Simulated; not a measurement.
# Nudged elastic band run: CH₄AlNO

The input (input.yaml):

```yaml
crystal:
  periodic: [false, false, false]
  atoms:
    - { symbol: "N", position_ang: [-0.977397, 1.648371, -0.394678] }
    - { symbol: Al, position_ang: [-0.100029, 0.159059, -0.074926] }
    - { symbol: C, position_ang: [0.899955, -1.329599, 0.534893] }
    - { symbol: O, position_ang: [0.315827, -1.326587, -0.837733] }
    - { symbol: H, position_ang: [-1.453592, 1.865183, -1.265584] }
    - { symbol: H, position_ang: [-1.080463, 2.414545, 0.262903] }
    - { symbol: H, position_ang: [0.486325, -2.120679, 1.18133] }
    - { symbol: H, position_ang: [2.001475, -1.367392, 0.537996] }
basis:
  gaussian: { orbitals: def2-SVP }
hamiltonian:
  xc: b3lyp
  dispersion: d4
neb:
  order_check: false
  images: 5
  f_tol: 0.03
  max_iterations: 60
  initial_path: idpp
  optimiser: lbfgs
  climbing: immediate
  final_atoms:
    - { symbol: "N", position_ang: [-0.97680894, 1.64882562, -0.39501685] }
    - { symbol: Al, position_ang: [-0.10018394, 0.1599991, -0.07191567] }
    - { symbol: C, position_ang: [0.90029215, -1.32958486, 0.53527267] }
    - { symbol: O, position_ang: [0.3124923, -1.32645845, -0.83543631] }
    - { symbol: H, position_ang: [-1.07731126, 2.418123, 0.25921596] }
    - { symbol: H, position_ang: [-1.4566282, 1.8608787, -1.26510886] }
    - { symbol: H, position_ang: [0.48853198, -2.12141519, 1.18196652] }
    - { symbol: H, position_ang: [2.00171691, -1.36746692, 0.53522354] }
```

Launched with:

```bash
$ dft run input.yaml --threads 1 --pin off --max-ram 2048MiB --backend cpu --events-out ev --progress --plain --runs-dir out
```

Output, in part (warnings, iteration lines, the closing report on the highest movable image, with atoms numbered from 0):

```
NEB end point (image 0): max|allowed force component| = 6.826e-3 eV/Å (the criterion of neb.relax_end_points is 1.000e-2)
NEB end point (image 6): max|allowed force component| = 6.636e-3 eV/Å (the criterion of neb.relax_end_points is 1.000e-2)
NEB iter   1: max|band force component| = 2.972e-1 eV/Å  barrier→ = 0.2460 eV  barrier← = 0.2460 eV  CI = image 3  Δτ_max = 0.0048 Å  (189 SCF iters)
NEB iter   2: max|band force component| = 2.121e-1 eV/Å  barrier→ = 0.2423 eV  barrier← = 0.2423 eV  CI = image 3  Δτ_max = 0.0108 Å  (127 SCF iters)
NEB iter   3: max|band force component| = 2.266e-1 eV/Å  barrier→ = 0.2363 eV  barrier← = 0.2363 eV  CI = image 3  Δτ_max = 0.0041 Å  (132 SCF iters)
NEB iter   4: max|band force component| = 1.784e-1 eV/Å  barrier→ = 0.2344 eV  barrier← = 0.2344 eV  CI = image 3  Δτ_max = 0.0035 Å  (119 SCF iters)
NEB iter   5: max|band force component| = 1.951e-1 eV/Å  barrier→ = 0.2329 eV  barrier← = 0.2329 eV  CI = image 3  Δτ_max = 0.0032 Å  (118 SCF iters)
NEB iter   6: max|band force component| = 1.211e-1 eV/Å  barrier→ = 0.2318 eV  barrier← = 0.2318 eV  CI = image 3  Δτ_max = 0.0046 Å  (118 SCF iters)
NEB iter   7: max|band force component| = 1.777e-1 eV/Å  barrier→ = 0.2301 eV  barrier← = 0.2301 eV  CI = image 3  Δτ_max = 0.0033 Å  (121 SCF iters)
NEB iter   8: max|band force component| = 1.291e-1 eV/Å  barrier→ = 0.2292 eV  barrier← = 0.2292 eV  CI = image 3  Δτ_max = 0.0025 Å  (117 SCF iters)
NEB iter   9: max|band force component| = 1.433e-1 eV/Å  barrier→ = 0.2285 eV  barrier← = 0.2285 eV  CI = image 3  Δτ_max = 0.0023 Å  (100 SCF iters)
NEB iter  10: max|band force component| = 9.631e-2 eV/Å  barrier→ = 0.2279 eV  barrier← = 0.2279 eV  CI = image 3  Δτ_max = 0.0035 Å  (112 SCF iters)
NEB iter  11: max|band force component| = 1.402e-1 eV/Å  barrier→ = 0.2269 eV  barrier← = 0.2269 eV  CI = image 3  Δτ_max = 0.0026 Å  (118 SCF iters)
NEB iter  12: max|band force component| = 9.853e-2 eV/Å  barrier→ = 0.2264 eV  barrier← = 0.2264 eV  CI = image 3  Δτ_max = 0.0019 Å  (112 SCF iters)
NEB iter  13: max|band force component| = 1.104e-1 eV/Å  barrier→ = 0.2260 eV  barrier← = 0.2260 eV  CI = image 3  Δτ_max = 0.0018 Å  (100 SCF iters)
NEB iter  14: max|band force component| = 7.879e-2 eV/Å  barrier→ = 0.2256 eV  barrier← = 0.2256 eV  CI = image 3  Δτ_max = 0.0029 Å  (106 SCF iters)
NEB iter  15: max|band force component| = 1.136e-1 eV/Å  barrier→ = 0.2249 eV  barrier← = 0.2249 eV  CI = image 3  Δτ_max = 0.0021 Å  (109 SCF iters)
NEB iter  16: max|band force component| = 7.866e-2 eV/Å  barrier→ = 0.2246 eV  barrier← = 0.2246 eV  CI = image 3  Δτ_max = 0.0015 Å  (106 SCF iters)
NEB iter  17: max|band force component| = 8.844e-2 eV/Å  barrier→ = 0.2243 eV  barrier← = 0.2243 eV  CI = image 3  Δτ_max = 0.0015 Å  (97 SCF iters)
NEB iter  18: max|band force component| = 6.586e-2 eV/Å  barrier→ = 0.2240 eV  barrier← = 0.2240 eV  CI = image 3  Δτ_max = 0.0025 Å  (100 SCF iters)
NEB iter  19: max|band force component| = 9.420e-2 eV/Å  barrier→ = 0.2235 eV  barrier← = 0.2235 eV  CI = image 3  Δτ_max = 0.0018 Å  (106 SCF iters)
NEB iter  20: max|band force component| = 6.505e-2 eV/Å  barrier→ = 0.2233 eV  barrier← = 0.2233 eV  CI = image 3  Δτ_max = 0.0012 Å  (106 SCF iters)
NEB iter  21: max|band force component| = 7.315e-2 eV/Å  barrier→ = 0.2231 eV  barrier← = 0.2231 eV  CI = image 3  Δτ_max = 0.0012 Å  (95 SCF iters)
NEB iter  22: max|band force component| = 5.615e-2 eV/Å  barrier→ = 0.2229 eV  barrier← = 0.2229 eV  CI = image 3  Δτ_max = 0.0022 Å  (99 SCF iters)
NEB iter  23: max|band force component| = 7.972e-2 eV/Å  barrier→ = 0.2225 eV  barrier← = 0.2225 eV  CI = image 3  Δτ_max = 0.0015 Å  (100 SCF iters)
NEB iter  24: max|band force component| = 5.526e-2 eV/Å  barrier→ = 0.2223 eV  barrier← = 0.2223 eV  CI = image 3  Δτ_max = 0.0010 Å  (100 SCF iters)
NEB iter  25: max|band force component| = 6.202e-2 eV/Å  barrier→ = 0.2222 eV  barrier← = 0.2222 eV  CI = image 3  Δτ_max = 0.0010 Å  (95 SCF iters)
NEB iter  26: max|band force component| = 4.868e-2 eV/Å  barrier→ = 0.2221 eV  barrier← = 0.2221 eV  CI = image 3  Δτ_max = 0.0020 Å  (99 SCF iters)
NEB iter  27: max|band force component| = 6.870e-2 eV/Å  barrier→ = 0.2218 eV  barrier← = 0.2218 eV  CI = image 3  Δτ_max = 0.0013 Å  (100 SCF iters)
NEB iter  28: max|band force component| = 4.792e-2 eV/Å  barrier→ = 0.2216 eV  barrier← = 0.2216 eV  CI = image 3  Δτ_max = 0.0008 Å  (99 SCF iters)
NEB iter  29: max|band force component| = 5.368e-2 eV/Å  barrier→ = 0.2215 eV  barrier← = 0.2215 eV  CI = image 3  Δτ_max = 0.0009 Å  (94 SCF iters)
NEB iter  30: max|band force component| = 4.279e-2 eV/Å  barrier→ = 0.2214 eV  barrier← = 0.2214 eV  CI = image 3  Δτ_max = 0.0018 Å  (98 SCF iters)
NEB iter  31: max|band force component| = 6.054e-2 eV/Å  barrier→ = 0.2212 eV  barrier← = 0.2212 eV  CI = image 3  Δτ_max = 0.0011 Å  (99 SCF iters)
NEB iter  32: max|band force component| = 4.231e-2 eV/Å  barrier→ = 0.2211 eV  barrier← = 0.2211 eV  CI = image 3  Δτ_max = 0.0007 Å  (99 SCF iters)
NEB iter  33: max|band force component| = 4.730e-2 eV/Å  barrier→ = 0.2210 eV  barrier← = 0.2210 eV  CI = image 3  Δτ_max = 0.0008 Å  (93 SCF iters)
NEB iter  34: max|band force component| = 3.804e-2 eV/Å  barrier→ = 0.2210 eV  barrier← = 0.2210 eV  CI = image 3  Δτ_max = 0.0016 Å  (98 SCF iters)
NEB iter  35: max|band force component| = 5.404e-2 eV/Å  barrier→ = 0.2208 eV  barrier← = 0.2208 eV  CI = image 3  Δτ_max = 0.0010 Å  (99 SCF iters)
NEB iter  36: max|band force component| = 3.791e-2 eV/Å  barrier→ = 0.2207 eV  barrier← = 0.2207 eV  CI = image 3  Δτ_max = 0.0006 Å  (99 SCF iters)
NEB iter  37: max|band force component| = 4.230e-2 eV/Å  barrier→ = 0.2206 eV  barrier← = 0.2206 eV  CI = image 3  Δτ_max = 0.0007 Å  (90 SCF iters)
NEB iter  38: max|band force component| = 3.416e-2 eV/Å  barrier→ = 0.2206 eV  barrier← = 0.2206 eV  CI = image 3  Δτ_max = 0.0014 Å  (98 SCF iters)
NEB iter  39: max|band force component| = 4.879e-2 eV/Å  barrier→ = 0.2205 eV  barrier← = 0.2205 eV  CI = image 3  Δτ_max = 0.0009 Å  (99 SCF iters)
NEB iter  40: max|band force component| = 3.442e-2 eV/Å  barrier→ = 0.2204 eV  barrier← = 0.2204 eV  CI = image 3  Δτ_max = 0.0005 Å  (99 SCF iters)
NEB iter  41: max|band force component| = 3.832e-2 eV/Å  barrier→ = 0.2203 eV  barrier← = 0.2203 eV  CI = image 3  Δτ_max = 0.0006 Å  (91 SCF iters)
NEB iter  42: max|band force component| = 3.092e-2 eV/Å  barrier→ = 0.2203 eV  barrier← = 0.2203 eV  CI = image 3  Δτ_max = 0.0013 Å  (96 SCF iters)
NEB iter  43: max|band force component| = 4.450e-2 eV/Å  barrier→ = 0.2202 eV  barrier← = 0.2202 eV  CI = image 3  Δτ_max = 0.0008 Å  (98 SCF iters)
NEB iter  44: max|band force component| = 3.159e-2 eV/Å  barrier→ = 0.2201 eV  barrier← = 0.2201 eV  CI = image 3  Δτ_max = 0.0005 Å  (98 SCF iters)
NEB iter  45: max|band force component| = 3.509e-2 eV/Å  barrier→ = 0.2201 eV  barrier← = 0.2201 eV  CI = image 3  Δτ_max = 0.0006 Å  (91 SCF iters)
NEB iter  46: max|band force component| = 2.820e-2 eV/Å  barrier→ = 0.2200 eV  barrier← = 0.2200 eV  CI = image 3  Δτ_max = 0.0000 Å  (233 SCF iters)
Total energy: -11231.00305175 eV, -412.7317495046 hartree
Atom 0 at    -1.002804     1.622159    -0.458151 Å, force     0.004123    -0.008062     0.006773 eV/Å
Atom 1 at    -0.104474     0.138575    -0.125109 Å, force    -0.022407    -0.003333     0.009337 eV/Å
Atom 2 at     1.019644    -1.239633     0.531652 Å, force     0.004063     0.000749    -0.002293 eV/Å
Atom 3 at    -0.045953    -1.532455    -0.497006 Å, force     0.002191    -0.008614    -0.004886 eV/Å
Atom 4 at    -0.814534     2.297906    -1.191865 Å, force     0.022062    -0.019586     0.004228 eV/Å
Atom 5 at    -1.844613     1.885480     0.045247 Å, force    -0.018545     0.027461    -0.004830 eV/Å
Atom 6 at     0.849588    -1.777387     1.478784 Å, force     0.005863     0.001193    -0.004486 eV/Å
Atom 7 at     2.035249    -1.451744     0.160650 Å, force     0.002651     0.010192    -0.003845 eV/Å
Dipole moment:    -0.168340     0.749712     0.042868 e Å
```

It converged. Another band between the same ends (5 images) ends at a top of the same energy, where a vibrational analysis finds 1 clearly imaginary mode.

Final band (atoms are numbered from 1 in the order of the input):

| image | path coordinate (Å) | energy (kcal/mol) | dihedral H5–N1–Al2–O4 (°) |
| --- | --- | --- | --- |
| 0 | 0.00 | 0.0 | 0 |
| 1 | 0.52 | 1.2 | -27 |
| 2 | 1.04 | 3.7 | -58 |
| 3 | 1.55 | 5.1 | -91 |
| 4 | 2.07 | 3.7 | -123 |
| 5 | 2.59 | 1.2 | -153 |
| 6 | 3.11 | 0.0 | -180 |

Run time: 6.5 min on 1 thread of Intel(R) Xeon(R) Platinum 8488C (Sapphire Rapids) (shared host), peak memory 0.25 GiB.
